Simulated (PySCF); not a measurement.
C₂H₅FO₂Si, SMILES C1OC(F)([SiH3])O1.

The structure is a stationary point at B3LYP-D3(BJ)/def2-SVP. The structure was generated by enumeration, and PubChem lists no compound with its InChIKey, so it may never have been made.

Calculation: PySCF with r2SCAN/def2-TZVP.

Symmetry labels are those of the subgroup Cs that the program uses (full group Cs).

Computed valence orbital energies around the gap with their symmetry:
| orbital | symmetry | energy (eV) |
|---|---|---|
| HOMO−7 | A' | -11.41 |
| HOMO−6 | A" | -10.55 |
| HOMO−5 | A' | -9.24 |
| HOMO−4 | A" | -9.20 |
| HOMO−3 | A" | -8.69 |
| HOMO−2 | A' | -8.64 |
| HOMO−1 | A" | -8.07 |
| HOMO | A' | -6.86 |
| LUMO | A" | -0.30 |
| LUMO+1 | A' | -0.02 |
| LUMO+2 | A' | 0.65 |
| LUMO+3 | A" | 1.45 |
